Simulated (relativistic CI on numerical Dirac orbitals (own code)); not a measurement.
Lv111+: computed level list

Computed by Dirac-Coulomb-Breit CI, KLI orbitals optimised for each configuration, QED by a radiative potential, unscaled Slater integrals (own radial code, finite nucleus).

CI space (outside the closed core 1s2): 2s2 2p, 2s 2p2, 2p3, 2s2 3s, 2s2 3p, 2s2 3d, 2p2 3s, 2s 2p 3s, 2p2 3p, 2s2 4s, 2p2 3d, 2s2 4p, 2s 2p 3p, 2s2 4d, 2s2 4f, 2s 2p 3d. Levels of other configurations are missing.

The lowest level is 2s2 2p 2P°_1/2, with 100 % of that term; Hund's rules for 2s2 2p give 2P° with J = 1/2, in agreement.

```
No.  Configuration  Term    J   E (eV)    %  Next component (%)  Landé g
  1         2s2 2p   2P°  1/2      0.0  100                        0.507
  2         2s 2p2    4P  1/2    470.1   45               33 2S    1.860
  3         2s2 2p   2P°  3/2  14043.8   98           1 2p3 2P°    1.239
  4         2s 2p2    4P  3/2  14297.4   89                7 2D    1.553
  5         2s 2p2    2D  5/2  14326.4   66               34 4P    1.216
  6         2s 2p2    2D  3/2  14493.8   60               39 2P    0.908
  7         2s 2p2    2P  1/2  14501.4   67               33 4P    1.274
  8            2p3   2P°  3/2  14962.3   49              27 2D°    1.241
  9         2s 2p2    4P  5/2  28391.3   66               34 2D    1.358
 10         2s 2p2    2S  1/2  28612.4   67               22 4P    1.839
 11         2s 2p2    2P  3/2  28616.5   56               33 2D    1.117
 12            2p3   4S°  3/2  28889.9   56              44 2D°    1.385
 13            2p3   2D°  5/2  28897.3  100                        1.093
 14            2p3   2P°  1/2  29026.1  100                        0.507
 15         2s2 3s    2S  1/2  34630.7   97         1 2p2 3s 4P    1.936
 16         2s2 3p   2P°  1/2  34759.6   91      5 2s 2p 3s 2P°    0.625
 17       2s 2p 3s   4P°  1/2  34868.8   87              11 2P°    2.321
 18       2s 2p 3s   4P°  3/2  34893.0   56              44 2P°    1.432
 19       2s 2p 3p    4D  1/2  34963.3   73               22 2P    0.168
 20       2s 2p 3p    4D  3/2  34983.8   37               36 2D    0.986
 21       2s 2p 3s   2P°  1/2  34995.2   94        5 2s2 3p 2P°    0.519
 22       2s 2p 3p    4P  1/2  35137.2   43               32 2S    1.809
 23         2p2 3s    4P  1/2  35431.5   43               32 2S    1.937
 24         2p2 3p   2P°  1/2  35504.9   46              36 4D°    0.602
 25         2s2 3p   2P°  3/2  38914.8   97        1 2p2 3p 2P°    1.291
 26         2s2 3d    2D  3/2  38997.6   96         1 2p2 3d 2D    0.760
 27       2s 2p 3p    4P  3/2  39149.1   35               25 4D    1.408
 28       2s 2p 3p    2D  5/2  39175.9   44               40 4D    1.246
 29       2s 2p 3p    2D  3/2  39193.0   44               26 2P    1.142
 30       2s 2p 3p    2P  1/2  39198.9   44               29 2S    1.365
 31       2s 2p 3d   4F°  3/2  39220.0   64              17 2D°    0.591
 32       2s 2p 3d   2F°  5/2  39247.4   40              34 4F°    0.928
 33       2s 2p 3d   2P°  3/2  39266.9   29              28 2D°    1.040
 34       2s 2p 3d   4D°  1/2  39275.3   51              44 2P°    0.475
 35         2p2 3p   2P°  3/2  39679.2   35              18 4D°    1.290
 36         2p2 3d    2D  3/2  39741.1   43               30 4F    0.757
 37         2s2 3d    2D  5/2  39809.2   97         1 2p2 3d 2D    1.161
 38       2s 2p 3d   4P°  5/2  40030.8   34              31 4D°    1.287
 39       2s 2p 3d   2F°  7/2  40058.7   44              34 4F°    1.166
 40       2s 2p 3d   2F°  5/2  40077.2   44              28 2D°    1.036
 41       2s 2p 3d   2P°  3/2  40084.8   40              32 2D°    1.152
 42         2p2 3d    2D  5/2  40554.2   37               17 4D    1.161
 43            2p3   2P°  3/2  43095.4   50              28 2D°    1.236
 44         2s2 4s    2S  1/2  46109.8  100                        1.968
 45         2s2 4p   2P°  1/2  46161.2  100                        0.631
```

Energies count from the lowest computed level; ° marks odd parity.

The mean weight of the leading LS term, summed over parents, in these 45 levels is 63 %, and that of the leading jj configuration (from the same eigenvectors) 99 %, so jj coupling describes them better and the LS labels are nominal.

At this charge energies of transitions that change n are usually good to better than 1 %, and those within a shell (Δn = 0) to a few per cent.

LS names give the leading component of a level, which can be under half, so a name can repeat, a term be missing and a line seem to break the LS rules.

Run time: the calculation behind this took 0.42 s of wall time on one thread (processor not recorded).
